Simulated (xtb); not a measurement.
H₈NSi₃, charge +1, singlet, geometry from GFN2-xTB (a state made from the parent by changing its charge); xtb with GFN2-xTB.

Here is a job for xtb.
```
$ xtb mol.xyz --gfn 2 --chrg 1 --json

# file mol.xyz
12

Si    -1.55075313     0.89716388    -0.06912409
N     -0.10998865     0.06363220    -0.00490269
Si     0.01475963    -1.74910214    -0.26822658
Si     1.50349821     0.87073790     0.33590221
H     -2.77609335     0.16803312    -0.33254431
H     -1.54522544     2.33199805     0.13992357
H      0.78229816    -1.87956521    -1.50035757
H     -1.37520083    -2.18525342    -0.38689204
H      0.69207057    -2.24524977     0.92246084
H      1.91513349     0.31900846     1.62059431
H      1.18338014     2.29622827     0.37834173
H      2.34849174     0.48618017    -0.78692921
```

It wrote (shortened):

```
   ID    Z sym.   atoms
    1   14 Si     1, 3, 4
    2    7 N      2
    3    1 H      5-12

           -------------------------------------------------
          |                Calculation Setup                |
           -------------------------------------------------

           -------------------------------------------------
          |                 G F N 2 - x T B                 |
           -------------------------------------------------

          ...................................................
          :                      SETUP                      :
          :.................................................:
          :  # basis functions                  42          :
          :  # atomic orbitals                  39          :
          :  # shells                           19          :
          :  # electrons                        24          :
          :  max. iterations                   250          :
          :  Hamiltonian                  GFN2-xTB          :
          :  restarted?                      false          :
          :  GBSA solvation                  false          :
          :  PC potential                    false          :
          :  electronic temp.          300.0000000     K    :
          :  accuracy                    1.0000000          :
          :  -> integral cutoff          0.2500000E+02      :
          :  -> integral neglect         0.1000000E-07      :
          :  -> SCF convergence          0.1000000E-05 Eh   :
          :  -> wf. convergence          0.1000000E-03 e    :
          :  Broyden damping             0.4000000          :
          :  net charge                          1          :
          :  unpaired electrons                  0          :
          ...................................................

 iter      E             dE          RMSdq      gap      omega  full diag
   1    -11.8107856 -0.118108E+02  0.106E+01    4.42       0.0  T
   2    -11.9474341 -0.136649E+00  0.762E+00    3.10       1.0  T
   3    -11.9468054  0.628717E-03  0.426E+00    3.39       1.0  T
   4    -11.9346382  0.121672E-01  0.220E+00    2.59       1.0  T
   5    -11.9536688 -0.190306E-01  0.622E-01    3.54       1.0  T
   6    -11.9578625 -0.419366E-02  0.460E-01    3.17       1.0  T
   7    -11.9579401 -0.776355E-04  0.287E-01    3.21       1.0  T
   8    -11.9581477 -0.207643E-03  0.630E-02    3.27       1.0  T
   9    -11.9581269  0.208719E-04  0.672E-02    3.25       1.0  T
  10    -11.9581495 -0.226545E-04  0.158E-02    3.27       1.8  T
  11    -11.9581508 -0.126021E-05  0.272E-03    3.27      10.6  T
  12    -11.9581508  0.559558E-08  0.273E-03    3.27      10.6  T
  13    -11.9581508 -0.257005E-07  0.327E-04    3.27      88.2  T
  14    -11.9581508 -0.499758E-09  0.939E-05    3.27     307.4  T

   *** convergence criteria satisfied after 14 iterations ***

         :::::::::::::::::::::::::::::::::::::::::::::::::::::
         ::                     SUMMARY                     ::
         :::::::::::::::::::::::::::::::::::::::::::::::::::::
         :: total energy             -11.841768627400 Eh    ::
         :: gradient norm              0.000030604757 Eh/a0 ::
         :: HOMO-LUMO gap              3.270063079102 eV    ::
         ::.................................................::
         :: SCC energy               -11.958134554070 Eh    ::
         :: -> isotropic ES            0.128319689367 Eh    ::
         :: -> anisotropic ES         -0.002249752502 Eh    ::
         :: -> anisotropic XC         -0.008747118162 Eh    ::
         :: -> dispersion             -0.008560140050 Eh    ::
         :: repulsion energy           0.116365926670 Eh    ::
         :: add. restraining           0.000000000000 Eh    ::
         :: total charge               1.000000000000 e     ::
         :::::::::::::::::::::::::::::::::::::::::::::::::::::

           -------------------------------------------------
[...]
        14                         -0.3941808             -10.7262
        15                         -0.3553548              -9.6697
        16                         -0.3501034              -9.5268
        17                         -0.3453182              -9.3966
        18                         -0.3440761              -9.3628
        19                         -0.3321789              -9.0390
        20                         -0.3306497              -8.9974
        21                         -0.3210885              -8.7373
        22                         -0.2967293              -8.0744
        23                         -0.2852263              -7.7614
       ...                                ...                  ...
        39                          0.7095619              19.3082
      -------------------------------------------------------------
                  HL-Gap            0.1201726 Eh            3.2701 eV
             Fermi-level           -0.5062517 Eh          -13.7758 eV

     #   Z          covCN         q      C6AA      α(0)
     1  14 Si       2.899     0.565   169.727    28.551
     2   7 N        2.447    -0.446    31.777     8.371
     3  14 Si       3.812     0.524    96.250    18.769
     4  14 Si       3.812     0.524    96.250    18.769
     5   1 H        0.922     0.035     2.516     2.481
     6   1 H        0.922     0.035     2.516     2.481
     7   1 H        0.920    -0.035     3.741     3.025
     8   1 H        0.919    -0.050     4.104     3.168
     9   1 H        0.920    -0.033     3.703     3.010
    10   1 H        0.920    -0.035     3.741     3.025
    11   1 H        0.919    -0.050     4.104     3.168
    12   1 H        0.920    -0.033     3.703     3.010

 Mol. C6AA /au·bohr⁶  :       2781.677732
 Mol. C8AA /au·bohr⁸  :     123894.752513
 Mol. α(0) /au        :         97.827090

Wiberg/Mayer (AO) data.
largest (>0.10) Wiberg bond orders for each atom

 ---------------------------------------------------------------------------
     #   Z sym  total        # sym  WBO       # sym  WBO       # sym  WBO
 ---------------------------------------------------------------------------
     1  14 Si   3.507 --     2 N    1.607     5 H    0.891     6 H    0.891
     2   7 N    3.376 --     1 Si   1.607     3 Si   0.759     4 Si   0.759
     3  14 Si   3.470 --     9 H    0.897     7 H    0.896     8 H    0.889
                             2 N    0.759
     4  14 Si   3.470 --    12 H    0.897    10 H    0.896    11 H    0.889
                             2 N    0.759
     5   1 H    0.999 --     1 Si   0.891
     6   1 H    0.999 --     1 Si   0.891
     7   1 H    0.999 --     3 Si   0.896
     8   1 H    0.997 --     3 Si   0.889
     9   1 H    0.999 --     3 Si   0.897
    10   1 H    0.999 --     4 Si   0.896
    11   1 H    0.997 --     4 Si   0.889
    12   1 H    0.999 --     4 Si   0.897
 ---------------------------------------------------------------------------

Topologies differ in total number of bonds
Writing topology from bond orders to xtbtopo.mol

molecular dipole:
                 x           y           z       tot (Debye)
 q only:       -0.696       0.403      -0.031
   full:       -1.273       0.737      -0.057       3.742
molecular quadrupole (traceless):
                xx          xy          yy          xz          yz          zz
 q only:        5.444      -2.671       2.541       1.451       1.350      -7.986
  q+dip:        7.292      -5.726       0.809       1.200       0.628      -8.100
   full:        6.253      -4.247       1.498       1.278       0.936      -7.751

           -------------------------------------------------
          | TOTAL ENERGY              -11.841768627400 Eh   |
          | GRADIENT NORM               0.000030604757 Eh/α |
          | HOMO-LUMO GAP               3.270063079102 eV   |
           -------------------------------------------------

normal termination of xtb
```
